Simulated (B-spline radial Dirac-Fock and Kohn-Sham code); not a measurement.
**Pu⁶⁺: scattering cross sections and density moments**

System: plutonium as Pu⁶⁺ in the configuration [Xe] 4f14 5d10 5f3 6s2 6p5.

Calculated with a radial atomic solver, using Dirac-Fock densities.

```
Sum of ⟨r⟩                          : 41.77 bohr
Sum of ⟨r²⟩                         : 39.57 bohr²
Sum of ⟨1/r⟩                        : 815.16 per bohr
Langevin diamagnetic susceptibility : -31.3 × 10⁻⁶ cm³/mol
Lamb shielding (α²/3)Σ⟨1/r⟩         : 14470 ppm
```

Coherent scattering is the Thomson cross section weighted by f₀², without anomalous dispersion; incoherent scattering is Klein-Nishina weighted by S. The Lamb formula is the non-relativistic shielding expression. Electron correlation is left out.

| hν (keV) | coherent (b) | incoherent (b) | incoherent per electron (b) |
| --- | --- | --- | --- |
| 1 | 5044 | 0.6019 | 0.00684 |
| 2 | 4756 | 2.078 | 0.0236 |
| 8.0478 | 2671 | 11.79 | 0.134 |
| 10 | 2254 | 14.22 | 0.162 |
| 30 | 658.3 | 27.95 | 0.318 |
| 50 | 320.0 | 33.05 | 0.376 |
| 200 | 31.64 | 32.55 | 0.370 |
| 1000 | 1.564 | 18.34 | 0.208 |

Incoherent scattering overtakes coherent scattering between 50 and 200 keV.
